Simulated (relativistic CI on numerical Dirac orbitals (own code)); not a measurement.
# Sensitivity of the levels of Ts73+ to α and to the nuclear radius

Calculated at this level of theory: Dirac-Coulomb-Breit CI, separate exchange-only KLI orbitals for each configuration, derivatives by finite differences, unscaled Slater integrals, QED left out (own radial code, finite nucleus).

Configurations in the expansion (outside the closed core [Ar] 3d10): 4s2 4p6 4d8, 4s2 4p6 4d7 4f, 4s2 4p5 4d9, 4s2 4p4 4d10, 4s2 4p5 4d8 4f, 4s 4p6 4d9, 4s 4p6 4d8 4f, 4p6 4d10. Levels of other configurations are missing.

With x = (α/α₀)² − 1 an excitation energy changes as ω = ω₀ + qx; K = 2q/ω₀ is the relative enhancement. Terms are leading LS components, so labels can repeat. The field-shift factor is F = δν/δ⟨r²⟩ for the transition from the lowest level.

Lowest level 4s2 4p6 4d8 3F_4.

| Level | ω₀ (cm⁻¹) | q (cm⁻¹) | K | F (GHz/fm²) |
| --- | --- | --- | --- | --- |
| 4s2 4p6 4d8 1D_2 | 54530 | 3208 | 0.118 | -3.25 |
| 4s2 4p6 4d8 1S_0 | 188735 | 10420 | 0.11 | 10.8 |
| 4s2 4p6 4d8 3F_3 | 1513878 | 1.614e+06 | 2.13 | 671 |
| 4s2 4p6 4d8 3P_2 | 1573947 | 1.616e+06 | 2.05 | 673 |
| 4s2 4p6 4d8 3P_1 | 1602436 | 1.619e+06 | 2.02 | 681 |
| 4s2 4p6 4d8 1G_4 | 1602691 | 1.61e+06 | 2.01 | 680 |
| 4s2 4p6 4d8 3F_2 | 3074837 | 3.23e+06 | 2.1 | 1340 |
| 4s2 4p6 4d7 4f 3G°_4 | 3216783 | 17810 | 0.0111 | 890 |
| 4s2 4p6 4d8 3P_0 | 3224595 | 3.235e+06 | 2.01 | 1360 |
| 4s2 4p6 4d7 4f 3H°_5 | 3245703 | 21980 | 0.0135 | 895 |
| 4s2 4p6 4d7 4f 3F°_3 | 3259130 | 25880 | 0.0159 | 896 |
| 4s2 4p6 4d7 4f 3P°_2 | 3260483 | 21310 | 0.0131 | 892 |
| 4s2 4p6 4d7 4f 3H°_6 | 3273598 | 10640 | 0.0065 | 892 |

At this charge energies of transitions that change n are usually good to better than 1 %, and those within a shell (Δn = 0) to a few per cent.
